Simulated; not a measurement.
Reactions of `[OH][Al]([Cl])[O][SiH3]`.

Isolated molecules relaxed with PBE0-D4/def2-TZVP; ΔE leaves out vibrations. CBS: MP2 limit from def2 TZ/QZ plus the TZ coupled-cluster correction, frozen cores. This one scheme is used for every species. DFT in def2-TZVPP. B3LYP here is the variant with VWN-RPA as its local correlation; programs differ in this. def2 core potentials past Kr. For Ge, Sn outer-core shells are correlated without core-valence functions, which leaves a few kJ/mol of doubt a bond. Scalar relativity is left out up to krypton. One conformer a species, not always the lowest.

```
                                                                                       reaction  B3LYP-D4 (kJ/mol)
 `[OH][Al]([Cl])[O][SiH3]` + `C=C[Si](N)(O)Cl` → `C=C[Si](N)(Cl)O[SiH3]` + `[OH][Al]([OH])[Cl]`                 -3
               `[OH][Al]([Cl])[O][SiH3]` + `C[SiH2]O` → `C[SiH2]O[SiH3]` + `[OH][Al]([OH])[Cl]`                  0
           `[OH][Al]([Cl])[O][SiH3]` + `COC(C)(F)Cl` → `[SiH3][O][Al]([Cl])[Cl]` + `COC(C)(O)F`                -52
          `[OH][Al]([Cl])[O][SiH3]` + `[NH2][SnH3]` → `[SiH3][NH][SnH3]` + `[OH][Al]([OH])[Cl]`                 52
    `[OH][Al]([Cl])[O][SiH3]` + `F[SiH2][SiH2]F` → `[OH][Al]([F])[O][SiH3]` + `F[SiH2][SiH2]Cl`                  7
   `[OH][Al]([Cl])[O][SiH3]` + `C=C[Si](N)(O)F` → `[OH][Al]([OH])[Cl]` + `C=C[Si](N)(F)O[SiH3]`                  2
`[OH][Al]([Cl])[O][SiH3]` + `C#[C][GeH2][CH3]` → `[CH3][Al]([Cl])[O][SiH3]` + `C#[C][GeH2][OH]`                 92
          `[OH][Al]([Cl])[O][SiH3]` + `CB([SiH3])Cl` → `[OH][Al]([SiH3])[Cl]` + `CB(Cl)O[SiH3]`                -21
`[OH][Al]([Cl])[O][SiH3]` + `C[SiH](C)[SiH2]Cl` → `[OH][Al]([Cl])[SiH2]Cl` + `C[SiH](C)O[SiH3]`                 30
                    `[OH][Al]([Cl])[O][SiH3]` + `CC(C)F` → `CC(F)[SiH3]` + `C[O][Al]([OH])[Cl]`                202
```

(1) Give the CCSD(T)/CBS values in the same order. (Best estimate.)

Largest T1 diagnostic: 0.013, for `[NH2][SnH3]`.

Results:

(1) Computed: -1, 1, -54, 48, 6, 4, 97, -18, 31, 213 kJ/mol.

Wall-clock times of runs on species here (6 to 15 atoms): PBE0-D4/def2-TZVPP single point (28 runs), 1.6 to 17 s each on 2 to 4 threads, plus one NVIDIA H100 GPU for 6 of the runs; PBE0-D4/def2-TZVP vibrational analysis (20 runs), 37 s to 8.4 min each on 2 to 4 threads, plus one NVIDIA H100 GPU for one of the runs. They ran on various AMD EPYC, Arm Neoverse and Intel Xeon processors (where recorded). Some hosts and some GPUs were shared, and the program was a development build.
